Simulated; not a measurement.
Reactions of GaH5SeSi (`[SiH3][Se][GaH2]`).

Gas-phase electronic energies from the program, PBE0-D4/def2-TZVP geometries. CCSD(T)/CBS adds triple-zeta CCSD(T) − MP2 to the extrapolated MP2 energy (def2 sets, frozen cores). This one scheme is used for every species. Functionals use def2-TZVPP. def2 core potentials past Kr. For Ga, In, Se outer-core shells are correlated without core-valence functions, which leaves a few kJ/mol of doubt a bond. Scalar relativity is left out up to krypton. Each species was taken in one conformer, which may not be the lowest.

```tsv
reaction	HF/CBS(def2) (eV)	LDA (SPW92) (eV)	ωB97M-V (eV)	PBE0-D4 (eV)	CCSD(T)/CBS(def2) (eV)
`[SiH3][Se][GaH2]` → `[GaH2][SeH]` + `[SiH2]`	2.90	3.34	3.03	3.23	3.12
`[SiH3][Se][GaH2]` + `CCO` → `CC[O][GaH2]` + `[SiH3][SeH]`	0.62	0.56	0.60	0.68	0.62
`[SiH3][Se][GaH2]` + `C[O][In]([SH])[O]C` → `C[O][In]([SH])[O][SiH3]` + `C[Se][GaH2]`	-1.07	-0.82	-0.96	-0.85	-0.99
`[SiH3][Se][GaH2]` + CH₃NH₂ → `NC[Se][SiH3]` + `[GaH3]`	1.77	1.54	1.59	1.65	1.69
```

Largest T1 diagnostic: 0.016, for `C[O][In]([SH])[O]C`.

Wall-clock times of runs on species here: PBE0-D4/def2-TZVP vibrational analysis (12 runs), 0.9 s to 2.8 min each. They ran on 2 to 4 threads of various AMD EPYC, Arm Neoverse and Intel Xeon processors (where recorded), plus one NVIDIA H100 GPU for 2 of the runs. Some shared hosts and GPUs; development build.
